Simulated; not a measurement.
Isolated molecules relaxed with PBE0-D4/def2-TZVP; ΔE leaves out vibrations. CCSD(T)/CBS adds triple-zeta CCSD(T) − MP2 to the extrapolated MP2 energy (def2 sets, frozen cores). This one scheme is used for every species. Each species was taken in one conformer, which may not be the lowest.

Reaction (cleavage of the Si–Si bond): `C[SiH2][SiH2][SiH2]F` + H₂S → `C[SiH2][SiH2]S` + `F[SiH3]`

```
         level  ΔE (kJ/mol)
  HF/CBS(def2)        -66.7
CCSD/CBS(def2)        -56.0
```

Q: What does CCSD(T)/CBS give? (An estimate is asked.)

A: the program gave: -55.2 kJ/mol. The listed levels differ from it by -11.5, -0.8 kJ/mol.

Largest T1 diagnostic among the species: 0.012.

From PBE to PBE0 (25 % exact exchange), in def2-TZVPP and without D4, ΔE moves by −4.4 kJ/mol.

CCSD(T)/CBS has its own doubt, a few kJ/mol and more with outer-core shells, so smaller differences from it don't rank the levels.

Wall-clock times of runs on species here: PBE0-D4/def2-TZVP relaxation (4 runs), 0.6 to 36 s each. They ran on 2 to 4 threads of AMD EPYC 7R13 or Arm Neoverse V1 (where recorded), plus one NVIDIA H100 GPU for one of the runs. Some shared hosts and GPUs; development build.
